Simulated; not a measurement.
The numbers below are computed, except where a source is named.
All-electron atom: Mc I in [Rn] 5f14 6d10 7s2 7p3 (a chosen configuration; the ground configuration is not known). Level of theory: non-relativistic Kohn-Sham, exchange-only LDA, spin-polarised, spherical densities, point nucleus; open shells are filled with parallel spins first (spin-orbit coupling, left out, can overturn this in heavy ions); relativity is left out, which matters for an element this heavy (a radial shooting solver on a logarithmic mesh with Libxc functionals).

Unscreened Slater integrals over Kohn-Sham orbitals (cm^-1). They are taken over the spin-up orbitals.

| integral | value |
|---|---|
| F0(7p,7p) | 58280 |
| F2(7p,7p) | 31511 |
| F0(7p,7s) | 63899 |
| G1(7p,7s) | 41807 |
| F0(7p,6d) | 72686 |
| F2(7p,6d) | 21184 |
| G1(7p,6d) | 6456.8 |
| G3(7p,6d) | 5767.4 |
| F0(7p,6p) | 73993 |
| F2(7p,6p) | 16737 |
| G0(7p,6p) | 2391.3 |
| G2(7p,6p) | 3356.9 |
| F0(7s,7s) | 71998 |
| F0(7s,6d) | 86942 |
| G2(7s,6d) | 12296 |
| F0(7s,6p) | 89199 |
| G1(7s,6p) | 5304.9 |
| F0(6d,6d) | 138320 |
| F2(6d,6d) | 74410 |
| F4(6d,6d) | 50457 |
| F0(6d,6p) | 151140 |
| F2(6d,6p) | 79552 |
| G1(6d,6p) | 97739 |
| G3(6d,6p) | 61758 |
| F0(6p,6p) | 169250 |
| F2(6p,6p) | 93086 |

Derived for the open shells (J is the average intra-shell exchange parameter used in DFT+U). 7p: J = F2/5 = 6302 cm^-1.

Timing: the run behind this took 0.71 s of wall time on one thread (processor not recorded).
